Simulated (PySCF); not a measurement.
Two species compared at the same levels of theory.

First species: C5H5ClOP2.
InChI=1S/C5H5ClOP2/c1-7-4-2-3-8-5(6)9-4/h2-3H,1H3

Second species: C₇H₆O.
InChI=1S/C7H6O/c1-5-3-7(4-8)6(5)2/h3-4H,1-2H2

Levels: CAM-B3LYP/def2-SVPD for dipole moment, HOMO energy, LUMO energy, HOMO–LUMO gap, static isotropic polarisability and electronic spatial extent ⟨r²⟩ about the centre of nuclear charge; TDDFT CAM-B3LYP/def2-SVPD for lowest singlet excitation; TDA CAM-B3LYP/def2-SVPD for lowest triplet excitation (Tamm–Dancoff); GFN2-xTB for rotational constant A and rotational constant C. Geometries: GFN2-xTB. Each species is one conformer at its optimised geometry, gas phase, non-relativistic unless stated; the electronic structure was computed with PySCF and density fitting.

The conformers computed, where there is a choice (atom-mapped SMILES and torsion angles):
- `[CH3:1][O:2][c:3]1[cH:4][cH:5][p:6][c:7]([Cl:8])[p:9]1`: C1–O2–C3–C4 180°
- `[CH2:1]=[C:2]1[CH:3]=[C:4]([CH:5]=[O:6])[C:7]1=[CH2:8]`: C3–C4–C5–O6 0°

```tsv
property	column X	column Y
dipole moment	2.97 D	3.07 D
HOMO energy	-7.91 eV	-8.43 eV
LUMO energy	-1.06 eV	-1.60 eV
HOMO–LUMO gap	6.85 eV	6.83 eV
lowest singlet excitation	3.86 eV	3.40 eV
lowest triplet excitation (Tamm–Dancoff)	2.70 eV	2.39 eV
static isotropic polarisability	129.3 au	93.1 au
electronic spatial extent ⟨r²⟩ about the centre of nuclear charge	1969 bohr²	1026 bohr²
rotational constant A	1.675 GHz	4.298 GHz
rotational constant C	0.528 GHz	1.097 GHz
```

**Question.** Which column belongs to which species?

**Answer.** Column X is the first species and column Y the second. The first has 14 atoms and 90 electrons, the second 14 and 56.

**Question.** How does each property change from the first species to the second?

**Answer.** dipole moment +0.10 D; HOMO energy -0.52 eV; LUMO energy -0.54 eV; HOMO–LUMO gap -0.02 eV; lowest singlet excitation -0.46 eV; lowest triplet excitation (Tamm–Dancoff) -0.31 eV; static isotropic polarisability -36.2 au; electronic spatial extent ⟨r²⟩ about the centre of nuclear charge -943 bohr²; rotational constant A +2.623 GHz; rotational constant C +0.569 GHz.

On the first: The principal polarisabilities are 76.5, 143.0 and 168.5 au; their mean is the isotropic value.

On the second: S1 lies 3.43 eV below the HOMO–LUMO gap; its leading configuration is HOMO−2→LUMO, weight 0.92. The principal polarisabilities are 49.6, 99.2 and 130.5 au; their mean is the isotropic value.

Of two timed runs behind this (TDDFT CAM-B3LYP/def2-SVPD; inputs of 14 atoms), the shorter took 62 s of wall time and the longer 89 s, on one thread of Arm Neoverse N1 or Arm Neoverse V1. The hosts were shared with other jobs, which can slow a run.
